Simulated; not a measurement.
Reactions of `C[SiH2]OB[SiH3]`.

Program: an electronic-structure code. Geometries: PBE0-D4/def2-TZVP. ΔE: electronic, gas phase. CCSD(T)/CBS is the MP2 limit (def2-TZVPP, def2-QZVPP) plus CCSD(T) − MP2 in def2-TZVPP, frozen cores. This one scheme is used for every species. DFT in def2-TZVPP. For Se outer-core shells are correlated without core-valence functions, which leaves a few kJ/mol of doubt a bond. Scalar relativity is left out up to krypton. One conformer a species, not always the lowest.

| reaction | ωB97M-V (kcal/mol) | r2SCAN-D4 (kcal/mol) | CCSD/CBS(def2) (kcal/mol) | ωB97X-V (kcal/mol) | CCSD(T)/CBS(def2) (kcal/mol) |
| --- | --- | --- | --- | --- | --- |
| `C[SiH2]OB[SiH3]` + `FB(Cl)[SeH]` → `C[Se]B(F)Cl` + `[SiH3]BO[SiH3]` | 12.1 | 12.3 | 11.5 | 11.5 | 11.3 |
| `C[SiH2]OB[SiH3]` + `COCS` → `COCS[SiH3]` + `BO[SiH2]C` | -19.6 | -18.8 | -19.2 | -18.6 | -19.4 |
| `C[SiH2]OB[SiH3]` + `OC(F)(F)F` → `C[SiH2]OC(F)(F)F` + `OB[SiH3]` | -2.0 | -1.7 | -1.4 | -2.1 | -1.5 |
| `C[SiH2]OB[SiH3]` + `C[SiH3]` → `C[SiH2]B[SiH3]` + `C[SiH2]O` | 37.5 | 35.9 | 36.3 | 36.6 | 36.2 |
| `C[SiH2]OB[SiH3]` + `[SH][Zn][SH]` → `C[S][Zn][SH]` + `[SiH3]BO[SiH3]` | 18.7 | 18.6 | 18.2 | 17.8 | 18.0 |
| `C[SiH2]OB[SiH3]` + `CC[SiH2]N` → `CC[SiH](N)[SiH3]` + `BO[SiH2]C` | -4.5 | -5.1 | -4.8 | -4.8 | -5.0 |

Largest T1 diagnostic: 0.014, for `OB[SiH3]`.

Wall-clock times of runs on species here: PBE0-D4/def2-TZVP vibrational analysis (13 runs), 18 s to 3.1 min each. They ran on 2 to 4 threads of various AMD EPYC, Arm Neoverse and Intel Xeon processors (where recorded), plus one NVIDIA H100 GPU for one of the runs. Some shared hosts and GPUs; development build.
